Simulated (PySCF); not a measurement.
Molecule: (methylsulfonyl)acetonitrile (SMILES CS(=O)(=O)CC#N).

Bonds (- single, = double, # triple, : aromatic): C1-S2, S2=O3, S2=O4, S2-C5, C5-C6, C6#N7. C1 carries H8, H9, H10; C5 carries H11, H12.

Frames of a GFN2-xTB Langevin trajectory at 400 K; GIAO PBE0/pcSseg-1 shieldings in PySCF, gas phase, non-relativistic; equivalent atoms averaged within each frame.

References, each an isolated molecule treated in the same way: ¹³C (186.93 ppm), ¹H (31.72 ppm) vs TMS; ³³S (503.73 ppm) vs CS2; ¹⁷O (336.08 ppm) vs H2O; ¹⁵N (267.73 ppm) vs NH3. The references are static minima.

Question: How do the shifts (ppm) fluctuate along the trajectory?

Answer: 
| time (fs) | C6 | C1 | C5 | S2 | O3/O4 | N7 | H11/H12 | H8/H9/H10 |
| --- | --- | --- | --- | --- | --- | --- | --- | --- |
| 250 | 121.6 | 56.5 | 48.3 | 295 | 251.2 | 328.9 | 4.59 | 3.99 |
| 425 | 113.0 | 56.1 | 48.6 | 316 | 259.2 | 313.5 | 3.44 | 3.57 |
| 625 | 119.7 | 39.3 | 50.7 | 287 | 244.2 | 322.6 | 4.07 | 3.55 |
| 800 | 111.6 | 56.3 | 43.6 | 305 | 246.2 | 306.7 | 3.80 | 3.74 |
| 1000 | 118.6 | 43.0 | 52.9 | 323 | 267.7 | 323.4 | 3.76 | 2.69 |
| mean of frames | 116.9 | 50.2 | 48.8 | 305 | 253.7 | 319.0 | 3.93 | 3.51 |
| standard deviation | 4.4 | 8.4 | 3.5 | 15 | 9.7 | 8.8 | 0.43 | 0.49 |

5 frames give an uncertainty of the mean of about the standard deviation over 2.2 at best, since frames this close in time may not be independent; classical motion lacks zero-point vibration, and the reference would need the same averaging.

Time and hardware: 5 timed runs behind this (PBE0/pcSseg-1 NMR shielding; inputs of 12 atoms) took 15 to 16 s of wall time each (median 15 s), on one thread of Arm Neoverse V1. The hosts were shared, so the times are rough.
